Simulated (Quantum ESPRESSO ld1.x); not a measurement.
Neutral mendelevium, 101 electrons, occupied as [Rn] 5f13 7s1 7f1 (not the ground configuration).

Method: non-relativistic Kohn-Sham, LDA (Slater exchange, Perdew-Zunger correlation), spin-polarised, spherical densities, point nucleus; open shells are filled with parallel spins first; relativity is left out, which matters for an element this heavy; computed with ld1.x of Quantum ESPRESSO 7.5.

Energy parts (Ry):
part                        energy
total                  -64049.1504
kinetic                 64033.1171
electron-nucleus      -152022.5345
Hartree                 24934.1806
exchange-correlation     -993.9137

Orbitals (lengths in bohr, moments of r in powers of bohr; <r^-3> diverges for s and p1/2; r(90%) holds 90 % of the orbital's charge):
| orbital | occ. | eigenvalue (Ry) | r(90%) | <r^-3> |
|---|---|---|---|---|
| 1s up | 1 | -8958.02 | 0.0266 | - |
| 1s down | 1 | -8958.02 | 0.0266 | - |
| 2s up | 1 | -1583.32 | 0.0955 | - |
| 2s down | 1 | -1583.31 | 0.0955 | - |
| 2p up | 3 | -1537.11 | 0.0847 | 37650 |
| 2p down | 3 | -1537.11 | 0.0847 | 37650 |
| 3s up | 1 | -411.022 | 0.224 | - |
| 3s down | 1 | -411.008 | 0.224 | - |
| 3p up | 3 | -387.859 | 0.217 | 8698 |
| 3p down | 3 | -387.846 | 0.217 | 8698 |
| 3d up | 5 | -344.433 | 0.194 | 1600 |
| 3d down | 5 | -344.423 | 0.194 | 1600 |
| 4s up | 1 | -108.401 | 0.460 | - |
| 4s down | 1 | -108.393 | 0.460 | - |
| 4p up | 3 | -97.3409 | 0.462 | 2351 |
| 4p down | 3 | -97.3321 | 0.462 | 2351 |
| 4d up | 5 | -76.5772 | 0.462 | 402.5 |
| 4d down | 5 | -76.5677 | 0.462 | 402.5 |
| 4f up | 7 | -47.4899 | 0.451 | 109.2 |
| 4f down | 7 | -47.4773 | 0.451 | 109.2 |
| 5s up | 1 | -23.6965 | 0.918 | - |
| 5s down | 1 | -23.6530 | 0.918 | - |
| 5p up | 3 | -19.1539 | 0.957 | 608.1 |
| 5p down | 3 | -19.1094 | 0.957 | 608.5 |
| 5d up | 5 | -11.0602 | 1.06 | 88.88 |
| 5d down | 5 | -11.0143 | 1.06 | 88.94 |
| 5f up | 7 | -1.46858 | 1.57 | 13.79 |
| 5f down | 6 | -1.42549 | 1.58 | 13.76 |
| 6s up | 1 | -3.29773 | 2.15 | - |
| 6s down | 1 | -3.27028 | 2.15 | - |
| 6p up | 3 | -2.07918 | 2.49 | 82.94 |
| 6p down | 3 | -2.05438 | 2.48 | 82.64 |
| 7s up | 1 | -0.52382 | 5.92 | - |
| 7s down | 0 | -0.46536 | 6.02 | - |
| 7f up | 1 | -0.02848 | 37.8 | 0.003187 |
| 7f down | 0 | -0.01973 | 39.4 | 0.003055 |

The highest occupied level is 7f up at -0.387 eV. The configuration is held as typed, so some empty levels lie below it. Virial ratio -V/T = 2.00025. Spin moment in Bohr magnetons: 3. The density falls to 0.001 e/bohr^3 at r = 4.61 bohr. Summed over all electrons, <r^2> = 894.5 bohr^2, which gives a Langevin (diamagnetic) susceptibility term of -708 x 10^-6 cm^3/mol.

Time and hardware: the calculation behind this took 1.7 s of wall time on one thread (processor not recorded).
